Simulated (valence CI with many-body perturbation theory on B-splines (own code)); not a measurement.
# Missing levels of Cn⁹⁷⁺

Method: valence CI with perturbative core correlation (CI+MBPT): five valence electrons over a frozen Dirac-Fock core [Ne], a basis of 9 s, 9 p, 8 d, 6 f, 3 g, 1 h functions for each j, with the one-electron correlation potential Σ1 (screened to all orders), the two-electron term Σ2, the three-electron term Σ3, Breit, model QED; selected single and double excitations, second order for the rest (own B-spline code, finite nucleus).

No measured spectrum was set against this ion. As an estimate, large intervals hold to a few tenths of a per cent, small ones and those within an open d or f shell to about a per cent. Among the levels kept, up to 620 cm⁻¹ of a level comes from second order outside the variational space, and about a tenth of that is noise between levels of different J, which matters for small intervals. The start configuration was taken from a lighter ion of the sequence.

```
                             Level  E (eV)
        (3s^2 3p1/2^2 3p3/2) J=3/2     0.0
        (3s^2 3p1/2^2 3d3/2) J=3/2   396.1
        (3s^2 3p1/2^2 3d5/2) J=5/2       ?
        (3s^2 3p1/2 3p3/2^2) J=3/2  2959.3
        (3s^2 3p1/2 3p3/2^2) J=5/2  2975.3
        (3s^2 3p1/2 3p3/2^2) J=1/2  3003.4
        (3s 3p1/2^2 3p3/2^2) J=5/2       ?
(3s^2 3p1/2 3p3/2 3d3/2) J=3/2 [a]  3332.8
(3s^2 3p1/2 3p3/2 3d3/2) J=5/2 [a]  3345.2
        (3s 3p1/2^2 3p3/2^2) J=1/2  3346.3
(3s^2 3p1/2 3p3/2 3d3/2) J=1/2 [a]       ?
(3s^2 3p1/2 3p3/2 3d3/2) J=3/2 [b]  3357.6
    (3s^2 3p1/2 3p3/2 3d3/2) J=7/2       ?
(3s^2 3p1/2 3p3/2 3d3/2) J=5/2 [b]       ?
(3s^2 3p1/2 3p3/2 3d3/2) J=1/2 [b]  3450.9
(3s^2 3p1/2 3p3/2 3d3/2) J=3/2 [c]  3459.0
(3s 3p1/2^2 3p3/2 3d3/2) J=5/2 [a]  3688.7
(3s 3p1/2^2 3p3/2 3d3/2) J=3/2 [a]  3691.2
(3s 3p1/2^2 3p3/2 3d3/2) J=1/2 [a]       ?
    (3s 3p1/2^2 3p3/2 3d3/2) J=7/2  3708.1
```

Levels are named by their leading jj configuration (3d3/2^4 stands for four electrons in 3d with j = 3/2), which in mixed levels can hold well under half, so a name can repeat and another be missing. Letters in brackets count levels of one name in rising energy.

(1) The levels stand in rising order. What does the calculation give for the missing energies?

## Answers

(1) (3s^2 3p1/2^2 3d5/2) J=5/2 964.0; (3s 3p1/2^2 3p3/2^2) J=5/2 3298.8; (3s^2 3p1/2 3p3/2 3d3/2) J=1/2 [a] 3355.9; (3s^2 3p1/2 3p3/2 3d3/2) J=7/2 3362.9; (3s^2 3p1/2 3p3/2 3d3/2) J=5/2 [b] 3424.5; (3s 3p1/2^2 3p3/2 3d3/2) J=1/2 [a] 3697.5.

Run time: the calculation behind this needed 5.3 min (wall time) on one thread of Arm Neoverse N1. The host was shared with other jobs.
